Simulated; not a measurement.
Results of a calculation; reference values are marked as such.
All-electron atom: the dubnium ion Db8+ in [Rn] 5f11 (the NIST ground configuration).

Code: a radial shooting solver on a logarithmic mesh with Libxc functionals. Model: scalar-relativistic Kohn-Sham, r2SCAN, spin-polarised, spherical densities, finite nucleus; open shells are filled with parallel spins first (spin-orbit coupling, left out, can overturn this in heavy ions); meta-GGA in the generalised Kohn-Sham scheme; Fermi nuclear charge, rms radius 5.96 fm (estimated from 0.836 A^(1/3) + 0.57 fm).

Energy parts (eV):
| part | energy |
|---|---|
| total | -1073126.05 |
| kinetic | 1350963.23 |
| electron-nucleus | -2785987.40 |
| Hartree | 378181.82 |
| exchange-correlation | -16283.71 |

Orbitals (lengths in bohr, moments of r in powers of bohr; <r^-3> diverges for s and p1/2; r(max) is where P^2 peaks):
| orbital | occ. | eigenvalue (eV) | <r^2> | <r^-3> | <1/r> | r(max) |
|---|---|---|---|---|---|---|
| 1s down | 1 | -161920.3 | 0.0001756 | - | 159.7 | 0.006211 |
| 1s up | 1 | -161920.3 | 0.0001756 | - | 159.7 | 0.006211 |
| 2s up | 1 | -32099.89 | 0.002574 | - | 37.75 | 0.03878 |
| 2s down | 1 | -32099.89 | 0.002574 | - | 37.75 | 0.03878 |
| 2p up | 3 | -25182.03 | 0.002515 | 85410 | 28.73 | 0.03476 |
| 2p down | 3 | -25182.01 | 0.002515 | 85410 | 28.73 | 0.03476 |
| 3s up | 1 | -8549.863 | 0.01659 | - | 13.68 | 0.1111 |
| 3s down | 1 | -8548.939 | 0.01659 | - | 13.68 | 0.1111 |
| 3p up | 3 | -6679.256 | 0.01900 | 21900 | 11.21 | 0.1175 |
| 3p down | 3 | -6678.239 | 0.01900 | 21900 | 11.21 | 0.1175 |
| 3d up | 5 | -5379.015 | 0.01608 | 2101 | 10.19 | 0.09695 |
| 3d down | 5 | -5378.226 | 0.01608 | 2101 | 10.19 | 0.09694 |
| 4s up | 1 | -2445.599 | 0.07457 | - | 5.991 | 0.2462 |
| 4s down | 1 | -2445.188 | 0.07459 | - | 5.989 | 0.2463 |
| 4p up | 3 | -1836.737 | 0.09098 | 6176 | 5.049 | 0.2700 |
| 4p down | 3 | -1836.516 | 0.09099 | 6173 | 5.048 | 0.2700 |
| 4d up | 5 | -1338.815 | 0.09825 | 554.1 | 4.537 | 0.2725 |
| 4d down | 5 | -1338.503 | 0.09823 | 553.9 | 4.536 | 0.2725 |
| 4f up | 7 | -853.0696 | 0.09098 | 128.9 | 4.188 | 0.2318 |
| 4f down | 7 | -852.3204 | 0.09095 | 128.8 | 4.187 | 0.2319 |
| 5s up | 1 | -682.7251 | 0.2980 | - | 2.790 | 0.4973 |
| 5s down | 1 | -680.4219 | 0.2972 | - | 2.796 | 0.4967 |
| 5p up | 3 | -485.2166 | 0.3877 | 1652 | 2.346 | 0.5603 |
| 5p down | 3 | -482.1491 | 0.3868 | 1661 | 2.352 | 0.5595 |
| 5d up | 5 | -308.6030 | 0.5045 | 129.5 | 2.001 | 0.6186 |
| 5d down | 5 | -305.2062 | 0.5045 | 130.0 | 2.003 | 0.6177 |
| 6s up | 1 | -199.1421 | 1.252 | - | 1.273 | 1.002 |
| 6s down | 1 | -197.0262 | 1.266 | - | 1.263 | 1.005 |
| 6p up | 3 | -144.4105 | 1.783 | 351.0 | 1.033 | 1.185 |
| 5f up | 7 | -143.5355 | 0.7966 | 20.60 | 1.563 | 0.7056 |
| 6p down | 3 | -143.1185 | 1.803 | 343.4 | 1.025 | 1.190 |
| 5f down | 4 | -140.3551 | 0.8070 | 20.47 | 1.557 | 0.7059 |

The highest occupied level is 5f down at -140.36 eV. Spin moment in Bohr magnetons: 3. The density falls to 0.001 e/bohr^3 at r = 2.64 bohr.

Time and hardware: the run behind this took 0.27 s on one thread (processor not recorded).
